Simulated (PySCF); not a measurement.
Input and output

[Ra(NH3)]2+ (singlet). PySCF 2.14.0, RKS CAM-B3LYP, Ra CRENBL with ECP78, N def2-SVP, H def2-SVP; non-relativistic Hamiltonian with scalar-relativistic core potentials where named; density fitting; no spin-orbit coupling. Purpose: singlet excitations, Tamm-Dancoff CAM-B3LYP.

```python
mol = gto.M(atom='''
Ra     0.00000     0.00000    -0.20961
N     -0.00000    -0.00000     2.64816
H      0.93487     0.00004     3.09281
H     -0.46746     0.80960     3.09281
H     -0.46740    -0.80964     3.09281''',
    basis={'Ra': 'CRENBL', 'N': 'def2-SVP', 'H': 'def2-SVP'},
    ecp={'Ra': 'CRENBL'},
    charge=2, spin=0)
mf = dft.RKS(mol, xc='CAMB3LYP')
mf.grids.atom_grid = (50, 194)
mf = mf.density_fit()  # fitting sets: Ra AutoAux, N def2-universal-JKFIT, H def2-universal-JKFIT
mf.conv_tol = 1e-08; mf.max_cycle = 55
mf.kernel(dm0)  # dm0: converged density of the relaxed state
td = mf.TDA(); td.nstates = 8; td.kernel()
```

Run from Python with OMP_NUM_THREADS=2; the lines above give its settings. Where DIIS fails, smearing, a level shift and second-order steps follow.
It took 9.6 s on 2 threads of Arm Neoverse V1 (shared host), from an already converged density.

**Question.** Where do the frontier levels lie, over both spins?

**Answer.** HOMO -19.81 eV, LUMO -9.80 eV. 

**Question.** What are the Mulliken charges and spins?

**Answer.** 
```
atom  charge (e)  spin (e)
 Ra1       1.814     0.000
  N2      -0.387     0.000
  H3       0.191     0.000
  H4       0.191     0.000
  H5       0.191     0.000
```

**Question.** Which singlet excitations follow (Tamm-Dancoff, 8 states)?

**Answer.** 
```json
{"state": "1", "eV": "7.14", "oscillator strength": "0.0310"}
{"state": "2", "eV": "8.20", "oscillator strength": "0.0026"}
{"state": "3", "eV": "8.20", "oscillator strength": "0.0026"}
{"state": "4", "eV": "8.25", "oscillator strength": "0.0000"}
{"state": "5", "eV": "8.25", "oscillator strength": "0.0000"}
{"state": "6", "eV": "9.49", "oscillator strength": "0.2944"}
{"state": "7", "eV": "9.71", "oscillator strength": "0.1397"}
{"state": "8", "eV": "10.05", "oscillator strength": "0.0089"}
```

The geometry was relaxed with TPSS (Ra CRENBL with ECP78, N def2-SVP, H def2-SVP).
